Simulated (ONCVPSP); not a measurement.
## Logarithmic derivatives: bromine (Br), ONCV

bromine (Br), optimised norm-conserving Vanderbilt (ONCV), made with ONCVPSP 4.0.1 (PBE, scalar-relativistic). Core [Ne], reference 3s2 3p6 3d10 4s2 4p4.5 (charge +0.5). Waves: 3s+4s: rc 1.10 bohr, ncon 3, nbas 7, qcut 10.1 1/bohr, 3 projectors, debl 1.8 Ha; 3p+4p: rc 0.95 bohr, ncon 4, nbas 7, qcut 11.6 1/bohr, 2 projectors; 3d: rc 0.70 bohr, ncon 5, nbas 10, qcut 27.1 1/bohr, 2 projectors, debl 2 Ha. Local part: polynomial inside 0.65 bohr (lpopt 5, dvloc0 6 Ha). Core correction: Teter function, fcfact 3.5, rcfact 1.35.

In the d channel the program set the typed energies aside and used -2.649, 0.250 Ha.

The phase is arctan(r·R′/R) of the radial function R(r), unwrapped; energies in Ha, scanned from -10 to 5 Ha. A pole is an energy at which the radial function vanishes at the test radius. The pseudo phase is shifted by a multiple of π to meet the all-electron one at the reference energy, and phase errors are pseudo minus all-electron; the curves can meet again beyond the range given. Levels narrower than the energy grid can be missing from the lists of poles.

Question: For each channel, where are the poles, and over which energies does the pseudopotential scatter like the atom?

Answer:

```csv
channel,radius (bohr),reference energy (Ha),"poles, all-electron","poles, pseudo",unbroken range about the reference energy with phases within 0.05 rad,phase error 1 Ha above the reference energy (rad)
s,1.11,-0.92,-8.60,-8.60,the whole range,+0.000
p,0.97,-0.46,-5.44,-5.44,the whole range,+0.000
d,0.71,-2.65,1.72,1.72,the whole range,-0.000
```

Phases in the p channel:

```tsv
E (Ha)	all-electron	pseudo
-9.96	0.999	1.000
-9.16	0.816	0.817
-8.36	0.371	0.371
-7.56	-0.593	-0.593
-6.76	-1.230	-1.230
-5.96	-1.480	-1.480
-5.16	-1.609	-1.609
-4.36	-1.693	-1.693
-3.56	-1.760	-1.760
-2.76	-1.821	-1.821
-1.96	-1.883	-1.883
-1.16	-1.954	-1.954
-0.36	-2.040	-2.040
0.44	-2.153	-2.153
1.24	-2.313	-2.313
2.04	-2.549	-2.549
2.84	-2.893	-2.892
3.64	-3.316	-3.314
4.44	-3.700	-3.698
```

Timing: the ONCVPSP run behind this took 4.2 s of wall time on one thread (processor not recorded).
